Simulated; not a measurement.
Ionisation ladder of nobelium, from No22+ to No43+. Each ion is in the ground configuration listed by NIST, and IE = E(next ion) - E(this ion). Method: scalar-relativistic Kohn-Sham, r2SCAN, spin-polarised, spherical densities, finite nucleus; open shells are filled with parallel spins first (spin-orbit coupling, left out, can overturn this in heavy ions); meta-GGA in the generalised Kohn-Sham scheme; Fermi nuclear charge, rms radius 5.9 fm (estimated from 0.836 A^(1/3) + 0.57 fm); computed with a radial shooting solver on a logarithmic mesh with Libxc functionals.

species           configuration  E (hartree)  IE, Delta-SCF (eV)  IE, NIST (eV)    kind  error (eV)
No22+                      [Hg]  -36381.5437              500.05            496  theory        +4.1
No23+        [Xe] 4f14 5d10 6s1  -36363.1672              524.54            520  theory        +4.5
No24+            [Xe] 4f14 5d10  -36343.8906              711.83            701  theory       +10.8
No25+             [Xe] 4f14 5d9  -36317.7315              745.06            734  theory       +11.1
No26+             [Xe] 4f14 5d8  -36290.3511              778.57            768  theory       +10.6
No27+             [Xe] 4f14 5d7  -36261.7391              812.28            805  theory        +7.3
No28+             [Xe] 4f14 5d6  -36231.8884              845.92            840  theory        +5.9
No29+             [Xe] 4f14 5d5  -36200.8016              892.56            875  theory       +17.6
No30+             [Xe] 4f14 5d4  -36168.0005              927.79            934  theory        -6.2
No31+             [Xe] 4f14 5d3  -36133.9048              963.28            969  theory        -5.7
No32+             [Xe] 4f14 5d2  -36098.5049              998.97           1010  theory       -11.0
No33+             [Xe] 4f14 5d1  -36061.7933              1034.6           1045  theory       -10.4
No34+                 [Xe] 4f14  -36023.7726              1255.9           1220  theory       +35.9
No35+    [Kr] 4d10 4f14 5s2 5p5  -35977.6199              1293.6           1260  theory       +33.6
No36+    [Kr] 4d10 4f14 5s2 5p4  -35930.0814              1330.6           1300  theory       +30.6
No37+    [Kr] 4d10 4f14 5s2 5p3  -35881.1839              1382.7           1350  theory       +32.7
No38+    [Kr] 4d10 4f14 5s2 5p2  -35830.3719              1421.3           1500  theory       -78.7
No39+    [Kr] 4d10 4f14 5s2 5p1  -35778.1401              1459.1           1550  theory       -90.9
No40+        [Kr] 4d10 4f14 5s2  -35724.5187              1704.1           1680  theory       +24.1
No41+        [Kr] 4d10 4f14 5s1  -35661.8957              1751.5           1730  theory       +21.5
No42+            [Kr] 4d10 4f14  -35597.5274              2092.6           1920  theory      +172.6
No43+            [Kr] 4d10 4f13  -35520.6269              2169.0           2010  theory      +159.0

Reference values: NIST Atomic Spectra Database (exp. = measured, semi-emp. = semi-empirical, theory = theoretical value adopted there). The ionisation energy per charge of the ion left behind rises most, in proportion, at No24+ ([Xe] 4f14 5d10), from 21.856 to 28.473 eV. Open shells are spherical and high-spin; term and fine-structure splittings are not resolved. Spin-orbit splitting is averaged out at the scalar-relativistic level.

Timing: 23 timed runs behind this took 0.19 to 0.3 s of wall time each (median 0.26 s), on one thread (processor not recorded).
